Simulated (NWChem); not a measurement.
Species: InAsH4F2; SMILES of its parts [AsH3].[F][InH][F]

```xyz
8

In    -0.0683    -1.0094     0.2744
H     -0.2851    -1.6356     1.8406
F      1.4848    -1.3949    -0.8646
F     -1.5603    -0.4423    -0.9052
As     0.1261     1.8199     0.0361
H     -1.1535     2.5565     0.3415
H      0.2098     2.1469    -1.4309
H      1.0929     2.8693     0.5424
```
Atoms are numbered in this order, from 1.

Results from NWChem. Structure relaxed at the PBE0/def2-SVP level. No frequency run checked for a minimum. def2 effective core potentials on In; no spin-orbit coupling. Level PBE/def2-SVP: energy and gradient on several grids; changes count from the extra-fine grid, which is no exact limit either.

Problem. Which is the coarsest grid (medium; fine; xcoarse; coarse; xfine) from which on the energy stays within 100 μHa and each gradient component within 200 μHa/bohr of xfine?

Solution. fine.
```
grid     size of the energy change (μHa)  largest change of a gradient component (μHa/bohr)
-------  -------------------------------  -------------------------------------------------
xcoarse                            10000                                              10000
coarse                               400                                               2000
medium                                10                                                500
fine                                < 10                                                 40
xfine                               < 10                                               < 30
```
